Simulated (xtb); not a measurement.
H$_{7}$Si$_{3}$, charge +1, singlet, geometry from GFN2-xTB (a state made from the parent by changing its charge). Base run: GFN2-xTB (xtb).

Geometry (Å):
```xyz
10

Si     1.9902     0.4881    -0.2757
Si     0.0297    -0.8320    -0.1877
Si    -1.9570     0.3121     0.4528
H      3.4276     0.2416    -0.0842
H      2.0031     1.9176    -0.6095
H      0.0904    -1.3789    -1.5580
H      0.5063    -1.9239     0.6849
H     -3.0473    -0.6560     0.4441
H     -2.1572     1.3883    -0.5163
H     -1.7037     0.8562     1.7869
```
Charge +1, spin multiplicity 1.
All else is at xtb's defaults.
Base energy -8.30565 Eh.

The base run was repeated with changes; each row names its change, and settings that it needs were set with it.

| change | ΔE vs base (mEh) | HOMO-LUMO gap (eV) | G_solv (kcal/mol) | SCF cycles |
|---|---|---|---|---|
| base | 0.000 | 1.86 | - | 14 |
| alpb = methanol | -66.447 | 2.04 | -42.63 | 14 |
| acc = 0.1 | 0.000 | 1.86 | - | 16 |
| alpb = benzene | -58.473 | 1.97 | -37.03 | 14 |
| etemp = 3000 | -0.967 | 1.95 | - | 15 |
| alpb = toluene | … | … | … | 14 |

### Question
Complete the blanks.

### Answer

- alpb = toluene, ΔE vs base (mEh): -57.155
- alpb = toluene, HOMO-LUMO gap (eV): 1.96
- alpb = toluene, G_solv (kcal/mol): -36.18

ALPB and GBSA are two models with their own fitted parameters for each solvent, which aren't always the measured dielectric constant.
